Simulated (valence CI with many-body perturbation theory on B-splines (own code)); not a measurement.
# Basis-set convergence for Rn XIV

Calculated by valence CI with perturbative core correlation (CI+MBPT): five valence electrons over a frozen Dirac-Fock core [Xe] 4f14, radial functions for each j: 7 s, 7 p, 8 d, 6 f, 4 g, 1 h, with the one-electron correlation potential Σ1, the two-electron term Σ2, the three-electron term Σ3, Breit, model QED; selected CI, second order for the rest, scaled by the run's own slope (own B-spline code, finite nucleus).

No measured spectrum was set against this ion. As an estimate, terms of the open shell hold to 2 to 4 % of their energy, and close levels can change places. Among the levels kept, up to 440 cm⁻¹ of a level comes from second order outside the variational space, and about a tenth of that is noise between levels of different J, which matters for small intervals. Only levels of the ground parity were solved; by the run's estimate the other parity begins above the list, which can be wrong where configurations are misplaced.

The reference run has the lowest level (5d3/2^4 5d5/2) J=5/2 and an ionisation energy of 264.726 eV. Its largest variational space holds 20000 state functions.

Levels are named by their leading jj configuration (3d3/2^4 stands for four electrons in 3d with j = 3/2), which in mixed levels can hold well under half, so a name can repeat and another be missing. Letters in brackets count levels of one name in rising energy.

Changed runs:
A. basis 6 s, 6 p, 5 d, 5 f, 1 g
B. basis 5 s, 5 p, 4 d, 4 f

Excitation energies of the reference run in cm⁻¹, and shifts in cm⁻¹:

| Level | Reference | A | B |
| --- | --- | --- | --- |
| (5d3/2^3 5d5/2^2) J=5/2 [a] | 29177 | -23 | +216 |
| (5d3/2^3 5d5/2^2) J=7/2 [a] | 46283 | +89 | +910 |
| (5d3/2^3 5d5/2^2) J=3/2 [a] | 47938 | +105 | +818 |
| (5d3/2^3 5d5/2^2) J=11/2 | 50022 | +156 | +961 |
| (5d3/2^3 5d5/2^2) J=9/2 | 54401 | +114 | +1125 |
| (5d3/2^3 5d5/2^2) J=5/2 [b] | 56404 | +75 | +1040 |
| (5d3/2^3 5d5/2^2) J=1/2 | 59307 | +131 | +1027 |
| (5d3/2^3 5d5/2^2) J=7/2 [b] | 65633 | +207 | +1634 |
| (5d3/2^2 5d5/2^3) J=5/2 [a] | 75717 | +80 | +771 |
| (5d3/2^3 5d5/2^2) J=3/2 [b] | 81214 | +267 | +1520 |
| (5d3/2^2 5d5/2^3) J=7/2 [a] | 83688 | +24 | +970 |
| (5d3/2^2 5d5/2^3) J=11/2 | 86373 | +106 | +971 |
| Ionisation energy (eV) | 264.726 | -0.067 | -0.147 |

Timing: 3 timed runs behind this took 90 s to 4.1 min of wall time each, on one thread of Arm Neoverse V1. The hosts were shared with other jobs, which can slow a run.
